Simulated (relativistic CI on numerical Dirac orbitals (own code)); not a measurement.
Radial Dirac CI calculation of Hg XLIX.

Command:

```sh
python run_levels.py task.json out
```

Input:

```
atom Hg  Z=80  charge=48  electrons=32
nucleus A=202  rms_radius_fm=5.4648
hamiltonian dirac-coulomb  breit=on  qed=on  c_scale=1
orbitals kli  potential=per-configuration
slater_scale 1
correlation none
mixing on
grid step=0.15 r_max=3
scf mixing=0.4 start=green max_iterations=55 tolerance=2e-08 node_fill=0.05
configurations
  [Ar] 3d10 4s2 4p2
  [Ar] 3d10 4s 4p3
  [Ar] 3d10 4s2 4p 4d
end
```

Output:

```
SCF 1: [Ar] 3d10 4s2 4p2
 iter      energy (Ha)   residual   last orbital (Ha)
    1    -17802.551241   7.41e+00   -136.62778
    2    -17934.187675   4.21e+00   -117.51992
    3    -17994.555853   2.16e-01    -96.15149
    4    -17994.789446   1.40e-01    -96.23429
    5    -17994.862315   1.20e-03    -95.65828
    6    -17994.862679   1.74e-04    -95.66146
    7    -17994.862819   1.55e-05    -95.66067
    8    -17994.862821   2.08e-07    -95.66072
    9    -17994.862821   2.37e-07    -95.66072
   10    -17994.862821   1.26e-10    -95.66072
SCF 2: [Ar] 3d10 4s 4p3
 iter      energy (Ha)   residual   last orbital (Ha)
    1    -17793.685876   7.43e+00   -136.62778
    2    -17926.047986   4.22e+00   -117.43539
    3    -17986.634796   2.16e-01    -95.99729
    4    -17986.876616   1.39e-01    -96.09084
    5    -17986.943057   1.06e-03    -95.51215
    6    -17986.943547   1.31e-04    -95.51438
    7    -17986.943614   1.45e-05    -95.51378
    8    -17986.943617   2.89e-07    -95.51382
    9    -17986.943617   2.18e-07    -95.51382
   10    -17986.943617   1.92e-10    -95.51382
SCF 3: [Ar] 3d10 4s2 4p 4d
 iter      energy (Ha)   residual   last orbital (Ha)
    1    -17791.769823   7.43e+00   -131.43894
    2    -17924.575504   4.22e+00   -110.81708
    3    -17985.328085   2.20e-01    -88.26591
    4    -17985.566033   1.43e-01    -88.42692
    5    -17985.645771   1.10e-03    -87.81531
    6    -17985.646154   2.71e-04    -87.81733
    7    -17985.646238   1.46e-05    -87.81732
    8    -17985.646239   4.09e-07    -87.81737
    9    -17985.646239   2.80e-07    -87.81737
   10    -17985.646239   3.56e-10    -87.81737
orbital energies (Ha): 3s -217.1180  3p1/2 -207.6628  3p3/2 -191.1360  3d3/2 -175.9327  3d5/2 -172.3322  4s -105.2771  4p1/2 -101.1699  4p3/2 -95.6607
configuration averages (Ha): Dirac-Coulomb, Breit, QED
  4s2 4p2                     -17994.862821   21.727509   15.549035
  4s 4p3                      -17986.943617   21.743153   15.485985
  4s2 4p 4d                   -17985.646239   21.669614   15.539139
levels: no., configuration, term, J, E (cm-1), weight
   1 4s2 4p2                3P   0                0.0  0.70
   2 4s2 4p2                3P   1          1134433.7  1.00
   3 4s2 4p2                1D   2          1177044.7  0.64
   4 4s 4p3                 3P*  2          2025008.7  0.46
   5 4s 4p3                 3D*  1          2171452.2  0.34
   6 4s2 4p2                3P   2          2346284.3  0.64
   7 4s2 4p2                1S   0          2436710.2  0.70
   8 4s2 4p 4d              3F*  2          2538394.5  0.75
   9 4s2 4p 4d              3D*  1          2723368.5  0.50
  10 4s2 4p 4d              3P*  2          2865769.5  0.41
  11 4s2 4p 4d              3F*  3          2876418.6  0.52
  12 4s 4p3                 3D*  2          3143235.4  0.49
  13 4s 4p3                 3D*  3          3221058.4  0.93
  14 4s 4p3                 3P*  0          3270613.1  0.96
lowest total energy -17964.711389 Ha
warning: orbitals of one symmetry overlap by 2.8e-04
warning: an occupied orbital reaches the end of the grid
end: converged
```

Against the reference input this run has: grid step 0.15. The reference run ends at -17964.836422 Ha with Breit and QED terms. The iteration limit was 55 against 150. This setting is bad on purpose; its numbers may not be properties of the ion.
